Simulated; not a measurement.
Q: Coulomb parameter of the 4d shell of the zirconium ion Zr2+ in the model configuration [Kr] 4d1 5s1, as a second difference U = [E(n + 0.5) + E(n - 0.5) - 2 E(n)] / (0.5)^2 with all orbitals relaxed. "Bare": the charge of the atom changes with n. "Screened": the 5s shell takes up the change at fixed total charge, which measures U(4d,4d) + U(5s,5s) - 2 U(4d,5s). All-electron calculation, scalar-relativistic Kohn-Sham, r2SCAN, spin-unpolarised, spherical densities, finite nucleus; meta-GGA in the generalised Kohn-Sham scheme; Fermi nuclear charge, rms radius 4.2694 fm. Program: a radial shooting solver on a logarithmic mesh with Libxc functionals. Estimate both.

A: U(bare) = 10.509 eV, U(screened by 5s) = 0.676 eV, against the Slater integral F0(4d,4d) = 12.866 eV with frozen orbitals.

Time and hardware: 5 timed runs behind this needed 0.17 to 0.24 s of wall time each (median 0.23 s), on one thread (processor not recorded).
